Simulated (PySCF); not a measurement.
Correlation energy of Po (polonium, neutral)

[Xe] 4f14 5d10 6s2 6p4, high-spin 3P determinant. All numbers are calculated (PySCF 2.14, scalar relativity through the core potential, in aug-cc-pVQZ-PP with ECP60MDF). Frozen: 5s2 5p6 5d10; 6 electrons correlated.

MP2 pair energies summed by pair of shells (mhartree):

```json
{"pair": "6p-6p", "energy": "-38.95", "share (%)": "46.1"}
{"pair": "6s-6p", "energy": "-38.12", "share (%)": "45.1"}
{"pair": "6s-6s", "energy": "-7.39", "share (%)": "8.7"}
```

Total MP2 correlation energy: -84.46 mhartree.

Same-spin part -18.54 and opposite-spin part -65.92 mhartree; SCS-MP2 scales them by 1/3 and 6/5 to -85.28 mhartree.

Spin-orbit coupling is strong in this species, so the high-spin LS determinant is a model state.
